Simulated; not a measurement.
A set of 12 reactions (group exchange), with CCSD(T)/CBS values in kJ/mol:

| reaction | ΔE |
| --- | --- |
| `C/C(O)=N\[SiH3]` + `FCF` → `FC(F)[SiH3]` + `CC(=N)O` | 78.6 |
| `[NH2][Ti]([Cl])([Cl])[Cl]` + `CI` → `[Cl][Ti]([Cl])([Cl])[I]` + CH₃NH₂ | -25.1 |
| `C[Si@@H](O)[Si@H](O)Cl` + `C=C=CC` → `C=C=C(C)C` + `O[SiH2][SiH](O)Cl` | 36.1 |
| `C/C=C\BCl` + `BBC` → `BB(C)BCl` + `C=CC` | 29.3 |
| `CB(O)S` + `O[SiH2]C=S` → `CC(=S)[SiH2]O` + `OBS` | 24.7 |
| `NB([SiH3])CF` + `C=CCS` → `C=CB(N)CF` + `[SiH3]CS` | -37.6 |
| `C[S][Sn][NH2]` + CH₄ → `[CH3][Sn][NH2]` + CH₃SH | 127.1 |
| `C[SiH2]C(N)=O` + `F/C=C/Br` → `C/C(Br)=C\F` + `NC(=O)[SiH3]` | 25.7 |
| `[CH3][AlH][SiH3]` + `C[SiH3]` → `[SiH3][CH2][AlH][SiH3]` + CH₄ | -15.9 |
| `[OH][AlH][AlH2]` + `C=N` → `N=[CH][AlH][OH]` + `[AlH3]` | 12.1 |
| `C[SiH](N)Cl` + `CF` → `C[SiH](Cl)CF` + NH₃ | 78.7 |
| `CN[SiH2]OC` + `C=[C](O)[GaH2]` → `CN[SiH2][GaH2]` + `C=C(O)OC` | 122.2 |

Gas-phase electronic energies from the program, PBE0-D4/def2-TZVP geometries. CCSD(T)/CBS adds triple-zeta CCSD(T) − MP2 to the extrapolated MP2 energy (def2 sets, frozen cores). This one scheme is used for every species. Double bonds are as drawn, so ΔE can hold a change between cis and trans. DFT in def2-TZVPP. B3LYP here is the variant with VWN-RPA as its local correlation; programs differ in this. def2 core potentials past Kr. For Br, Ga, I, Sn, Ti outer-core shells are correlated without core-valence functions, which leaves a few kJ/mol of doubt a bond. Scalar relativity is left out up to krypton. Each species was taken in one conformer, which may not be the lowest.

Task: Give the mean, mean absolute and largest difference (level minus CCSD(T)/CBS, kJ/mol) for: PBE-D4, r2SCAN-D4, B3LYP-D4, ωB97X-V, B2PLYP, r2SCAN, PBE0, B3LYP, HF/def2-TZVPP, SCS-MP2/def2-TZVPP, HF/def2-QZVPP, MP2/def2-QZVPP, HF/CBS(def2), CCSD/CBS(def2). (Best estimate.)

Result: the program gave:
| level | mean | mean absolute | largest |
| --- | --- | --- | --- |
| PBE-D4 | -2.9 | 7.4 | -28.6 |
| r2SCAN-D4 | -1.2 | 3.8 | -17.7 |
| B3LYP-D4 | -0.4 | 2.8 | -10.3 |
| ωB97X-V | -1.0 | 3.5 | -14.9 |
| B2PLYP | -0.8 | 3.1 | -13.3 |
| r2SCAN | -1.2 | 3.7 | -18.0 |
| PBE0 | -1.5 | 5.3 | -27.8 |
| B3LYP | 0.1 | 2.9 | -12.0 |
| HF/def2-TZVPP | 3.1 | 6.6 | 13.5 |
| SCS-MP2/def2-TZVPP | -0.7 | 4.4 | -11.2 |
| HF/def2-QZVPP | 3.2 | 6.5 | 13.8 |
| MP2/def2-QZVPP | -0.9 | 5.9 | -21.4 |
| HF/CBS(def2) | 3.2 | 6.5 | 13.9 |
| CCSD/CBS(def2) | 1.2 | 2.0 | 11.5 |

The largest T1 diagnostic in the set is 0.025, for `[NH2][Ti]([Cl])([Cl])[Cl]` (customary mark 0.02).

CCSD(T)/CBS is a level of theory with its own doubt, and the functionals carry their triple-zeta basis error, so these figures describe this set and don't rank the functionals.

Wall-clock times of runs on species here (4 to 14 atoms): PBE-D4/def2-TZVPP single point (47 runs), 0.3 to 6 s each on 2 to 4 threads, plus one NVIDIA H100 GPU for 2 of the runs; r2SCAN-D4/def2-TZVPP single point (47 runs), 0.6 to 9.5 s each on 2 to 4 threads, plus one NVIDIA H100 GPU for 2 of the runs; MP2/def2-QZVPP single point (38 runs), 3.7 to 42 s each on 2 to 4 threads, plus one NVIDIA H100 GPU for 3 of the runs; PBE0-D4/def2-TZVP vibrational analysis (37 runs), 1.7 s to 2.8 min each on 2 to 4 threads, plus one NVIDIA H100 GPU for 2 of the runs. They ran on various AMD EPYC, Arm Neoverse and Intel Xeon processors (where recorded). Some hosts and some GPUs were shared with other jobs. The program was a development build.
